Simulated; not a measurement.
Values are calculated unless marked as measured or tabulated.
Effect of the nuclear size on neutral darmstadtium, [Rn] 5f14 6d9 7s1. Code: a radial shooting solver on a logarithmic mesh with Libxc functionals. Model: Dirac Kohn-Sham, LDA (Slater exchange, Perdew-Wang correlation), spin-unpolarised, spherical densities, finite nucleus; open shells fill j = l - 1/2 first; Fermi nuclear charge, rms radius 6.05 fm. The rms radius is varied about that value; shifts are against it.

rms radius (fm) = 4.9446: total energy shift (eV) -753; density at nucleus (e/bohr^3) 3.471e+07; 1s1/2 shift (meV) -271000; 2s1/2 shift (meV) -56400; 6s1/2 shift (meV) -272; 6p1/2 shift (meV) -36.0; 7s1/2 shift (meV) -27.9; 6d5/2 shift (meV) 5.10; 7p1/2 (empty) shift (meV) -0.898
rms radius (fm) = 5.7193: total energy shift (eV) -228; density at nucleus (e/bohr^3) 3.052e+07; 1s1/2 shift (meV) -82200; 2s1/2 shift (meV) -17100; 6s1/2 shift (meV) -82.2; 6p1/2 shift (meV) -11.0; 7s1/2 shift (meV) -8.44; 6d5/2 shift (meV) 1.55; 7p1/2 (empty) shift (meV) -0.274
rms radius (fm) = 6.0522: total energy shift (eV) 0; density at nucleus (e/bohr^3) 2.903e+07; 1s1/2 shift (meV) 0.000; 2s1/2 shift (meV) 0.000; 6s1/2 shift (meV) 0.000; 6p1/2 shift (meV) 0.000; 7s1/2 shift (meV) 0.000; 6d5/2 shift (meV) 0.000; 7p1/2 (empty) shift (meV) 0.000
rms radius (fm) = 6.2398: total energy shift (eV) 129; density at nucleus (e/bohr^3) 2.826e+07; 1s1/2 shift (meV) 46600; 2s1/2 shift (meV) 9670; 6s1/2 shift (meV) 46.5; 6p1/2 shift (meV) 6.23; 7s1/2 shift (meV) 4.78; 6d5/2 shift (meV) -0.877; 7p1/2 (empty) shift (meV) 0.156
rms radius (fm) = 7.19: total energy shift (eV) 792; density at nucleus (e/bohr^3) 2.492e+07; 1s1/2 shift (meV) 285000; 2s1/2 shift (meV) 59100; 6s1/2 shift (meV) 284; 6p1/2 shift (meV) 38.3; 7s1/2 shift (meV) 29.2; 6d5/2 shift (meV) -5.37; 7p1/2 (empty) shift (meV) 0.963

Slopes of the eigenvalues against <r^2> in GHz/fm^2, as finite differences over the two radii next to the reference (eigenvalue slopes, not the field-shift constants of lines): 1s1/2 5000000, 2s1/2 1040000, 6s1/2 5000, 6p1/2 668, 7s1/2 513, 6d5/2 -94.1, 7p1/2 (empty) 16.7.

Run times: 5 timed runs behind this took 0.25 s of wall time each, on one thread (processor not recorded).
